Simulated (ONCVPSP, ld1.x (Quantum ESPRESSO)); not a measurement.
# Hardness and transferability of assorted potentials

Generated with ld1.x 7.5 (TM, RRKJ, ultrasoft, PAW), atompaw 4.2 or ONCVPSP 4.0.1. The cutoff is in Ry: for ld1.x and atompaw files where the sum of valence levels is converged to 10 mRy in a Bessel basis, for ONCV files where the hardest occupied wave has 1 mHa per electron of residual kinetic energy. The error is the largest all-electron minus pseudo excitation energy over each file’s own four to seven test configurations (ionisations up to +4, promotions, holes and added fractions of an electron), all of which were solved. The labels leave out finer settings (local radius, basis sizes, second energies), which also bear on the numbers. Spin-polarised tests are not counted. The rows are a selection from randomly drawn settings: files with unsolved tests, undetermined cutoffs or missed reference levels are left out.

A true bound ghost makes a file unfit for plane-wave use even where its test errors are small: the radial tests pick states by their node count and pass the ghost by.

```tsv
element	potential	cutoff (Ry)	largest error (meV)	bound ghosts
O	ONCV, PBE, scalar-relativistic, rc 0.60/1.30/1.40 (spd), local smoothed, core correction no, reference 2s2 2p4, qcut 14/11.6/5.8, projectors 3/2/2	203	+365	s
Ge	ONCV, LDA (Perdew-Wang 92), fully relativistic, rc 1.80/1.75/1.30 (spd), local smoothed, core correction yes, reference 3d10 4s2 4p1.5, qcut 4.2/5/11.5, projectors 2/2/3	116	+2.3	none
Rh	ONCV, PBE, scalar-relativistic, rc 1.45/1.30/1.95 (spd), local smoothed, core correction no, reference 4s2 4p6 4d7, qcut 7.7/11.2/9.3, projectors 1/1/1	81	+49	p
Xe	PAW, PBE, scalar-relativistic, rc 1.80/2.20/2.00 (spd), local smoothed, core correction yes, reference 5s2 5p6	12	-198	none
Os	ONCV, PW91, scalar-relativistic, rc 1.50/1.70/2.30 (spd), local smoothed, core correction yes, reference 5s2 5p6 5d5, qcut 8.7/7.2/8.1, projectors 3/2/2	55	+22	none
```

(1) Fill in the row for Se: ONCV, PBE, scalar-relativistic, rc 1.45/1.40/1.15 (spd), local smoothed, core correction yes, reference 3d10 4s2 4p2, qcut 4.7/4.7/12.6, projectors 1/1/2.

(2) Fill in the row for Pa: ONCV, revPBE, scalar-relativistic, rc 2.40/2.75/4.00/2.10 (spdf), local smoothed, core correction no, reference 5f2 6s2 6p6 6d1 7s1.75 7p0.25, qcut 5.7/5.5/4.7/8.7, projectors 2/2/2/1.

(3) Fill in the row for Tl: ONCV, Wu-Cohen, fully relativistic, rc 2.05/3.00/1.15 (spd), local smoothed, core correction yes, reference 5d10 6s2 6p0.5, qcut 3.2/2.9/9.7, projectors 2/2/2.

Results:

(1) cutoff 143 Ry, largest error +29 meV, bound ghosts: s.

(2) cutoff 56 Ry, largest error +130 meV, bound ghosts: none.

(3) cutoff 49 Ry, largest error -10 meV, bound ghosts: s, p3/2, p1/2.

Run times: 8 timed runs behind this took 2.4 to 7.3 s of wall time each (median 4.2 s), on one thread (processor not recorded).
